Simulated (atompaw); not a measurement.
Logarithmic derivatives: Co, PAW (atompaw)

atompaw 4.2.0.5 input, output lines left out:

```
Co 27
GGA-PBESOL scalarrelativistic loggrid 1500 logderivrange -9 5 351
4 4 3 0 0 0
4 0 1
4 1 0
3 2 8
0 0 0
c
c
v
v
c
v
v
v
2
1.50 1.25 1.50 0.90
n
n
y
0.05
n
bloechl sinc
3 0.5 troulliermartins
```

The phase is arctan(r·u′/u) with u = r·R(r), unwrapped; energies in Ry, scanned from -9 to 5 Ry. A pole is an energy at which the radial function vanishes at the test radius. The pseudo phase is shifted by a multiple of π to meet the all-electron one at the reference energy, and phase errors are pseudo minus all-electron; the curves can meet again beyond the range given. Levels narrower than the energy grid can be missing from the lists of poles.

```csv
channel,radius (bohr),reference energy (Ry),"poles, all-electron","poles, pseudo",unbroken range about the reference energy with phases within 0.05 rad,phase error 1 Ry above the reference energy (rad)
s,1.50,-0.32,-6.64,-6.64,the whole range,-0.000
p,1.50,-0.06,-3.76,-3.76,the whole range,+0.000
d,1.50,-0.31,0.91,0.91,below 3.1,-0.000
```

Phases in the d channel:

| E (Ry) | all-electron | pseudo |
| --- | --- | --- |
| -9.00 | 1.351 | 1.348 |
| -8.52 | 1.345 | 1.342 |
| -8.04 | 1.338 | 1.335 |
| -7.56 | 1.331 | 1.327 |
| -7.08 | 1.323 | 1.319 |
| -6.60 | 1.313 | 1.310 |
| -6.12 | 1.303 | 1.300 |
| -5.64 | 1.291 | 1.288 |
| -5.16 | 1.277 | 1.274 |
| -4.68 | 1.261 | 1.258 |
| -4.20 | 1.241 | 1.238 |
| -3.72 | 1.216 | 1.213 |
| -3.24 | 1.184 | 1.181 |
| -2.76 | 1.140 | 1.138 |
| -2.28 | 1.075 | 1.074 |
| -1.80 | 0.968 | 0.967 |
| -1.32 | 0.756 | 0.755 |
| -0.84 | 0.224 | 0.224 |
| -0.36 | -0.744 | -0.744 |
| 0.12 | -1.275 | -1.275 |
| 0.60 | -1.490 | -1.491 |
| 1.08 | -1.605 | -1.605 |
| 1.56 | -1.680 | -1.682 |
| 2.04 | -1.737 | -1.745 |
| 2.52 | -1.788 | -1.805 |
| 3.00 | -1.837 | -1.877 |
| 3.48 | -1.888 | -1.991 |
| 3.96 | -1.945 | -2.283 |
| 4.44 | -2.014 | -3.708 |
| 4.92 | -2.103 | -4.561 |

Run time: the atompaw run behind this took 6.7 s of wall time on one thread (processor not recorded).
